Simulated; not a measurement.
## Correcting a cheap level on P-containing molecules

The atomisation energy (no zero-point term) in kJ/mol of 8 P-containing molecules: x at HF/def2-SVP, y at CCSD(T)/CBS estimate. Shapes, held fixed at every level: PBE0-D4/def2-TZVP. Flexible molecules stand in one conformer, not always the lowest. Programs: an electronic-structure code.

| molecule | x (kJ/mol) | y (kJ/mol) |
| --- | --- | --- |
| PH(SiH3)2 | 2073 | 2826 |
| P4O6 (phosphorus(iii) oxide) | 2264 | 4449 |
| AlH(CH3)2(PH3) | 3414 | 4515 |
| BH(CH3)2(PH3) | 3670 | 4796 |
| P(CH3)3S (trimethylphosphine sulfide) | 3779 | 5129 |
| P(CH3)3O (trimethylphosphine oxide) | 3876 | ? |
| C10H23P (SMILES CC(C)P(C(C)C)C(C)(C)C) | 10172 | 13355 |
| C10H23P (SMILES CCP(C(C)(C)C)C(C)(C)C) | 10172 | 13359 |

Fit y = c + s·x to the known rows and predict y for P(CH3)3O.


1. Means of the 7 rows: x = 5077.71, y = 6918.4.
2. Σ(Δx)² = 75285053, Σ(Δx·Δy) = 94155038, so the slope is 94155038/75285053 = 1.2506.
3. Intercept: 6918.4 − (1.2506) × 5077.71 = 568.2. The largest residual of the fit is 1050.
4. P(CH3)3O: 568.2 + 1.2506 × 3876 = 5416 kJ/mol.

CCSD(T)/CBS estimate gives 5333 kJ/mol, so the prediction is off by +83 kJ/mol, within the largest residual. The largest residual belongs to P4O6, which stands apart and tilts the line. Uncorrected, HF/def2-SVP misses P(CH3)3O by -1457 kJ/mol, and the other rows by 1841 on average. The line removes about 95 % of this miss, partly by chance. Hartree–Fock lacks correlation, which doesn't scale simply with the atomisation energy. Left out in turn, the other rows are missed by 449 kJ/mol on average. The CBS estimate extrapolates MP2 from def2-TZVPP and def2-QZVPP and adds CCSD(T) − MP2 in the triple-zeta set, cores frozen.

Time and hardware: 24 timed runs behind this (inputs of 10 to 34 atoms) took 2.7 s to 17 min of wall time each (median 19 s), on 2 to 11 threads of AMD EPYC 7R13 or Arm Neoverse V1 (where recorded), plus one NVIDIA H100 GPU for 9 of the runs. Some hosts and some GPUs were shared with other jobs. The program was a development build.
